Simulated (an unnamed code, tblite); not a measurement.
Cost and result up the ladder for Cu(NCMe)(NH2) (C₂H₅CuN₂) (10 atoms). Charge 0, multiplicity 1. Geometry: PBE-D4/def2-SVP.

```tsv
atom	x (Å)	y (Å)	z (Å)
Cu1	0.8400	-1.4737	-0.4015
N2	-0.0872	0.0443	-0.0701
C3	-0.6709	1.0361	0.1697
C4	-1.3940	2.2566	0.4729
H5	-2.1813	2.4473	-0.2858
H6	-0.7021	3.1237	0.4856
H7	-1.8776	2.1834	1.4687
N8	1.7147	-3.0114	-0.8213
H9	2.7314	-2.8745	-0.9300
H10	1.6269	-3.7319	-0.0883
```

The unnamed code on 4 threads of Arm Neoverse V1 on a shared host; xTB runs through tblite. Times are rough, summed over both states, and most runs start from the orbitals of an earlier one. No level here is sound enough to serve as a yardstick. The other state is a triplet.

The xTB rows come from tblite. HOMO above LUMO, or a gap near zero within one spin, warns that the state may not be the lowest or that an electron is smeared out.

xTB has no spin-polarisation term.

```tsv
level	functions	wall time	vertical triplet (eV)	remarks
GFN2-xTB	30	–	3.30	–
GFN1-xTB	35	–	3.21	–
PBE-D4/def2-TZVP	199	11 s	3.60	gap within one spin near zero (triplet)
r2SCAN-D4/def2-TZVP	199	24 s	3.60	–
```
